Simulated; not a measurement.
Correlation energies from several functionals, in hartree. Species: Hg [Hg]; P [Ne] 3s2 3p3; Mn [Ar] 3d5 4s2; Kr [Kr]; La3+ [Xe]. Calculated with a radial shooting solver on a logarithmic mesh with Libxc functionals: non-relativistic Kohn-Sham, r2SCAN, spin-polarised, spherical densities, point nucleus; meta-GGA in the generalised Kohn-Sham scheme. Every spin shell is full or empty, so the densities are truly spherical. Functionals are evaluated on that one density, not self-consistently.

| functional | Hg | P | Mn | Kr | La3+ |
|---|---|---|---|---|---|
| PW92 | -8.3229 | -1.1132 | -2.0520 | -3.2695 | -5.3509 |
| VWN5 | -8.3567 | -1.1190 | -2.0620 | -3.2842 | -5.3737 |
| PZ | -8.3297 | -1.1084 | -2.0411 | -3.2677 | -5.3518 |
| Chachiyo | -8.2312 | -1.0907 | -2.0116 | -3.2219 | -5.2843 |
| PBE | -4.9051 | -0.52617 | -1.0429 | -1.7660 | -3.0029 |
| PBEsol | -5.4895 | -0.61698 | -1.2051 | -2.0155 | -3.3908 |
| LYP | -4.3445 | -0.56708 | -1.0837 | -1.7494 | -2.8122 |
| PW91 | -5.2599 | -0.57740 | -1.1381 | -1.9133 | -3.2457 |
| OP (B88) | -4.2559 | -0.54372 | -1.0363 | -1.6897 | -2.7417 |
| TPSS | -4.9037 | -0.53143 | -1.0472 | -1.7695 | -3.0047 |
| revTPSS | -4.9465 | -0.54629 | -1.0689 | -1.7966 | -3.0375 |
| SCAN | -4.9423 | -0.52287 | -1.0570 | -1.7586 | -2.9884 |
| B95 | -6.0738 | -0.60166 | -1.2334 | -2.1126 | -3.7031 |

Time and hardware: 5 timed runs behind this took 0.21 to 0.46 s of wall time each (median 0.29 s), on one thread (processor not recorded).
